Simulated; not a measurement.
Charge is removed step by step from the 7s level of neutral oganesson, starting from [Rn] 5f14 6d10 7s2 7p6. Method: scalar-relativistic Kohn-Sham, r2SCAN, spin-unpolarised, spherical densities, finite nucleus; meta-GGA in the generalised Kohn-Sham scheme; Fermi nuclear charge, rms radius 6.14 fm (estimated from 0.836 A^(1/3) + 0.57 fm); computed with a radial shooting solver on a logarithmic mesh with Libxc functionals.

removed (e)  E - E(0) (eV)  eigenvalue (eV)  E minus straight line (eV)
0                    0.000          -28.584                       0.000
0.25                 7.433          -30.941                      -0.912
0.5                 15.463          -33.366                      -1.226
0.75                24.107          -35.852                      -0.927
1                   33.378          -38.391                       0.000

Removing the whole electron costs 33.378 eV by Delta-SCF, against 28.584 eV from minus the eigenvalue at the starting occupation. Slater's transition state (half an electron removed) gives 33.366 eV. Integrating minus the eigenvalue over the occupation (Janak's theorem) gives 33.406 eV. In this scalar-relativistic scheme the density is built from large components alone, so the theorem holds only approximately. The mean slope of the eigenvalue, de/dn, is 9.81 eV per electron.

Timing: 5 timed runs behind this took 0.16 s of wall time each, on one thread (processor not recorded).
